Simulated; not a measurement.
Reactions of CH5ClOSSi, SMILES `OC[SiH](S)Cl`.

Program: an electronic-structure code. Geometries: PBE0-D4/def2-TZVP. ΔE: electronic, gas phase. CCSD(T)/CBS is the MP2 limit (def2-TZVPP, def2-QZVPP) plus CCSD(T) − MP2 in def2-TZVPP, frozen cores. This one scheme is used for every species. Functionals use def2-TZVPP. For Ga outer-core shells are correlated without core-valence functions, which leaves a few kJ/mol of doubt a bond. Scalar relativity is left out up to krypton. Each species was taken in one conformer, which may not be the lowest.

```tsv
reaction	PBE-D4 (kcal/mol)	HF/CBS(def2) (kcal/mol)
`OC[SiH](S)Cl` + CH₄ → `C[SiH](S)CO` + HCl	23.4	27.3
`OC[SiH](S)Cl` + `O[SiH2]O[SiH2]F` → `O[SiH2][SiH](S)Cl` + `OCO[SiH2]F`	34.2	45.2
`OC[SiH](S)Cl` + `BO` → `BO[SiH](S)Cl` + CH₃OH	-20.2	-30.3
`OC[SiH](S)Cl` + `[OH][GaH2]` → `S[SiH](Cl)[O][GaH2]` + CH₃OH	-28.8	-39.0
```

**Question.** Give the CCSD(T)/CBS values in the same order. (Best estimate.)

**Answer.** The calculation gave: 24.5, 42.1, -24.1, -32.7 kcal/mol.

Largest T1 diagnostic: 0.015, for `[OH][GaH2]`.

Wall-clock times of runs on species here: CCSD(T)/def2-TZVPP single point (12 runs), 0.25 s to 4.8 min each. They ran on 2 to 4 threads of various AMD EPYC, Arm Neoverse and Intel Xeon processors (where recorded). Some shared hosts; development build.
